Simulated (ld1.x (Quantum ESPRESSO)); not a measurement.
## Ce (Z = 58): PAW pseudisation with BLYP, scalar-relativistic reference atom.

ld1.x (Quantum ESPRESSO) 7.5 input, shortened:

```
&input
   title='Ce', zed=58., rel=1, dft='BLYP', iswitch=3,
   config='[Xe] 4f1 5d1 6s0 6p0'
 /
 &inputp
   pseudotype=3, lpaw=.true., tm=.true., lloc=-1, rcloc=0.85,
   nlcc=.true.,
   which_augfun='PSQ', rmatch_augfun_nc=.true.
 /
8
5S  1  0   2.00   0.00  1.90  2.25  0.0
6S  2  0   0.00   0.00  1.90  2.25  0.0
5P  2  1   6.00   0.00  2.25  2.85  0.0
6P  3  1   0.00   0.00  2.25  2.85  0.0
5D  3  2   1.00   0.00  3.05  3.95  0.0
5D  3  2   0.00  -0.55  3.05  3.95  0.0
4F  4  3   1.00   0.00  1.05  1.10  0.0
4F  4  3   0.00   0.70  1.05  1.10  0.0
 &test
   configts(1)='4f1 5s2 5p6 5d1 6s0 6p0'
 /
```

All-electron outer shells of the reference configuration (BLYP, scalar-relativistic, ld1.x):

```csv
shell,level (eV),outermost node (bohr),outermost maximum (bohr)
4p,-223.64,0.33,0.62
4d,-123.14,0.31,0.66
5s,-53.22,0.75,1.37
5p,-35.74,0.81,1.53
4f,-18.04,–,0.71
5d,-14.78,0.92,2.10
6s,-13.91,1.79,3.37
6p,-10.20,2.09,4.01
```

Is the overlap operator S = 1 + Σ q|β⟩⟨β| positive definite (Bessel basis up to 400 Ry)?

No: its lowest eigenvalue is -2.916, in the d channel, so the generalised eigenproblem breaks down once the basis is large enough.

Test run stopped at test 1 of 7 (negative rho).

The ghost test of this file was not conclusive. Its overlap operator is not positive definite in a basis up to 400 Ry (lowest eigenvalue s -0.68, p -0.68, d -2.92), so the file is unfit for use: the generalised eigenproblem breaks down once the basis is large enough, and its test numbers describe a broken file.

Cost: the run behind this needed 3 s of wall time on one thread (processor not recorded).
